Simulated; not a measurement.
The numbers below are computed, except where a source is named.
Q: The mean radii <r> (bohr) of the occupied orbitals of an atom or ion are listed with their occupations. Level of theory: non-relativistic Kohn-Sham, PW91, spin-polarised, spherical densities, point nucleus (a radial shooting solver on a logarithmic mesh with Libxc functionals).

| orbital | occ. | <r> |
|---|---|---|
| 1s up | 1 | 0.01511 |
| 1s down | 1 | 0.01511 |
| 2s up | 1 | 0.06303 |
| 2s down | 1 | 0.06303 |
| 2p up | 3 | 0.05309 |
| 2p down | 3 | 0.05309 |
| 3s up | 1 | 0.1557 |
| 3s down | 1 | 0.1557 |
| 3p up | 3 | 0.1473 |
| 3p down | 3 | 0.1473 |
| 3d up | 5 | 0.1271 |
| 3d down | 5 | 0.1271 |
| 4s up | 1 | 0.3240 |
| 4s down | 1 | 0.3238 |
| 4p up | 3 | 0.3214 |
| 4p down | 3 | 0.3212 |
| 4d up | 5 | 0.3133 |
| 4d down | 5 | 0.3130 |
| 4f up | 7 | 0.2917 |
| 4f down | 7 | 0.2913 |
| 5s up | 1 | 0.5963 |
| 5s down | 1 | 0.5961 |
| 5p up | 2 | 0.6046 |
| 5d up | 1 | 0.6201 |

Name the element and its charge. Open shells, if any, are filled with parallel spins first.

A: Z = 100, fermium, charge +35: Fm35+ in [Kr] 4d10 4f14 5s2 5p2 5d1. The 1s radius gives Z: for a bare nucleus <r> = 1.5/Z, 0.015 bohr for Z = 100, and screening makes it slightly larger (0.01511 here). The occupations add up to 65, and the charge is Z minus that.

Cost: the run behind this took 0.22 s of wall time on one thread of Arm Neoverse V2. The host was shared, so the time is rough.
